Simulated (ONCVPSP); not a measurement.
# Np: ONCV pseudisation with BLYP, fully relativistic reference atom.

Np, optimised norm-conserving Vanderbilt (ONCV), made with ONCVPSP 4.0.1 (BLYP, fully relativistic). Core [Xe] 4f14 5d10, reference 5f3 6s2 6p6 6d2 7s2. Waves: 6s+7s: rc 2.25 bohr, ncon 4, nbas 7, qcut 6.7 1/bohr, 2 projectors; 6p: rc 2.80 bohr, ncon 4, nbas 8, qcut 3.8 1/bohr, 2 projectors, debl 2.9 Ha; 6d: rc 4.00 bohr, ncon 4, nbas 9, qcut 4.1 1/bohr, 2 projectors, debl 0.6 Ha; 5f: rc 1.30 bohr, ncon 4, nbas 8, qcut 9.9 1/bohr, 2 projectors, debl 3 Ha. Local part: polynomial inside 1.25 bohr (lpopt 4, dvloc0 6 Ha). Core correction: none.

Open shells are filled in proportion to 2j + 1.

All-electron outer shells of the reference configuration (BLYP, scalar-relativistic, ld1.x):

| shell | level (eV) | outermost node (bohr) | outermost maximum (bohr) |
| --- | --- | --- | --- |
| 5d | -108.80 | 0.42 | 0.78 |
| 6s | -52.67 | 0.76 | 1.31 |
| 6p | -25.93 | 0.87 | 1.56 |
| 5f | -7.24 | 0.43 | 1.00 |
| 7s | -4.53 | 1.69 | 3.29 |
| 6d | -2.89 | 1.04 | 2.26 |

**Question.** Does the generator finish with these settings?

**Answer.** Yes, a potential is produced and its reference levels are reproduced.

**Question.** Estimate the cutoffs (Ha) at which the residual kinetic energy of the hardest occupied pseudo-wave falls to 1 and 0.1 mHa per electron.

**Answer.** 49 Ha and 141 Ha.

**Question.** What does a ghost test show?

**Answer.** No bound ghost flagged; GHOST(+) flagged for d3/2 at 25.9 eV, p3/2 at 114.6 eV, s at 117.0 eV, d5/2 at 192.8 eV.

**Question.** Which valence shell sets the plane-wave cutoff?

**Answer.** 5f: 49 Ha for 1 mHa per electron, against 14 Ha for 6s.

**Question.** Tests: 5f4 6s2 6p6 6d1 7s2; 5f4 6s2 6p6 6d1 7s1; 5f4 6s2 6p6 6d1 7s0; 5f4 6s2 6p6 6d0 7s2. Which has the largest error in its energy relative to the reference configuration, and how large is it?

**Answer.** 5f4 6s2 6p6 6d0 7s2, with -68 meV (all-electron minus pseudo) on +2.29 eV.

Cost: the ONCVPSP run behind this needed 14 s on one thread (processor not recorded).
